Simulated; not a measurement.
Question: These are the eigenvalues of the occupied orbitals of an atom or ion with whole-number occupations (eV). All-electron calculation, Dirac Kohn-Sham, RPBE, spin-unpolarised, spherical densities, finite nucleus; Fermi nuclear charge, rms radius of each element as measured or else 0.836 A^(1/3) + 0.57 fm. Program: a radial shooting solver on a logarithmic mesh with Libxc functionals.

1s1/2: -186722.5
2s1/2: -37761.79
2p1/2: -36798.54
2p3/2: -26500.24
3s1/2: -10085.55
3p1/2: -9609.265
3p3/2: -7125.689
3d3/2: -6372.905
3d5/2: -5943.451
4s1/2: -2861.222
4p1/2: -2627.721
4p3/2: -1923.239
4d3/2: -1558.341
4d5/2: -1443.388
4f5/2: -964.2210
4f7/2: -930.5479
5s1/2: -732.4469
5p1/2: -628.5586
5p3/2: -428.9259
5d3/2: -277.1998
5d5/2: -248.7717
6s1/2: -130.1951
6p1/2: -93.4486
5f5/2: -71.0403
5f7/2: -65.2141
6p3/2: -53.1880
6d3/2: -12.2788
7s1/2: -10.9953
6d5/2: -9.2562
7p1/2: -4.1012

Which element is it, and in what charge state? The configuration may be excited. Open shells, if any, fill j = l - 1/2 first.

Answer: Z = 111, roentgenium, charge 0: Rg in [Rn] 5f14 6d8 7s1 7p2. The list shows which subshells hold electrons but not how many an open one holds; the 1s level, -6861.9 hartree, gives Z - s = 117.1 by -(Z - s)^2/2, which with screening and relativity narrows Z to a few neighbours, and the depths of the outer levels then fix element, charge and occupations together.

The calculation behind this took 0.31 s of wall time on one thread of Arm Neoverse N1. The host was shared with other jobs, which can slow a run.
